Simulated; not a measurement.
Isolated molecules relaxed with PBE0-D4/def2-TZVP; ΔE leaves out vibrations. CCSD(T)/CBS adds triple-zeta CCSD(T) − MP2 to the extrapolated MP2 energy (def2 sets, frozen cores). This one scheme is used for every species. DFT in def2-TZVPP. For Se outer-core shells are correlated without core-valence functions, which leaves a few kJ/mol of doubt a bond. Scalar relativity is left out up to krypton. One conformer a species, not always the lowest.

`B[Se][SiH2]F` + `CCO` → `B[Se]C(C)O` + `F[SiH3]`  (formal exchange of groups at the Se–Si bond)

`B[Se][SiH2]F`:

Cartesian coordinates in Å:
```
B 0.517 -0.684 1.576
Se -0.155 -1.474 -0.034
Si -0.442 0.457 -1.204
F 0.917 0.863 -1.938
H 0.810 -1.435 2.452
H 0.622 0.498 1.678
H -0.806 1.553 -0.280
H -1.463 0.221 -2.249
```

`CCO`:

Z-matrix (Å, degrees):
```
C
C 1 1.513
H 1 1.092 2 110.6
H 1 1.093 2 110.8 3 120.4
H 1 1.095 2 111.1 3 -120.1
O 2 1.413 1 112.9 3 56.8
H 2 1.099 1 110.2 3 -178.8
H 2 1.093 1 110.3 3 -60.9
H 6 0.961 2 108.2 1 58.8
```

`B[Se]C(C)O`:

Z-matrix (Å, degrees):
```
C
Se 1 2.002
O 1 1.391 2 111.0
C 1 1.504 2 110.1 3 -119.9
H 1 1.095 2 103.6 3 120.5
B 2 1.886 1 100.6 3 -106.4
H 3 0.961 1 109.0 2 61.6
H 4 1.090 1 110.8 2 -60.1
H 4 1.092 1 110.6 2 60.8
H 4 1.093 1 109.2 2 179.8
H 6 1.195 2 119.9 1 -1.3
H 6 1.191 2 117.5 1 178.8
```

`F[SiH3]`:

Z-matrix (Å, degrees):
```
Si
F 1 1.600
H 1 1.482 2 108.3
H 1 1.482 2 108.3 3 -120.0
H 1 1.482 2 108.3 3 120.0
```

(1) Is it downhill or uphill in electronic energy at CCSD(T)/CBS, and by how much? (An estimate is asked.)

(2) What do these levels give: r2SCAN, PBE0, SCS-MP2/def2-TZVPP, CCSD(T)/def2-TZVPP, HF/def2-QZVPP, HF/CBS(def2)? (Estimate.)

Largest T1 diagnostic among the species: 0.013.

## Answers

(1) The program gave: Uphill: ΔE = +0.87 eV.

(2) The calculation gave: r2SCAN 0.86, PBE0 0.91, SCS-MP2/def2-TZVPP 0.83, CCSD(T)/def2-TZVPP 0.82, HF/def2-QZVPP 1.02, HF/CBS(def2) 1.02 eV.

In def2-TZVPP, CCSD(T) changes the Hartree–Fock value by −0.19 eV (the triples alone add −0.04 eV) and MP2 changes it by −0.19 eV. From PBE to PBE0 (25 % exact exchange), in def2-TZVPP and without D4, ΔE moves by +0.07 eV.

Wall-clock times of runs on species here (5 to 12 atoms): PBE0-D4/def2-TZVPP single point (4 runs), 0.55 to 3.7 s each on 2 to 4 threads; CCSD(T)/def2-QZVPP single point, 13 s on 2 threads; MP2/def2-QZVPP single point (3 runs), 9 to 34 s each on 2 to 4 threads; PBE0-D4/def2-TZVP relaxation (4 runs), 2.8 s to 4 min each on 2 to 4 threads; CCSD(T)/def2-TZVPP single point (4 runs), 1.4 s to 5.7 min each on 2 to 4 threads; PBE0-D4/def2-TZVP vibrational analysis (2 runs), 7.5 to 63 s each on 2 threads. They ran on Arm Neoverse V1 or Intel Xeon Platinum 8581C (where recorded). Some hosts were shared with other jobs. The program was a development build.
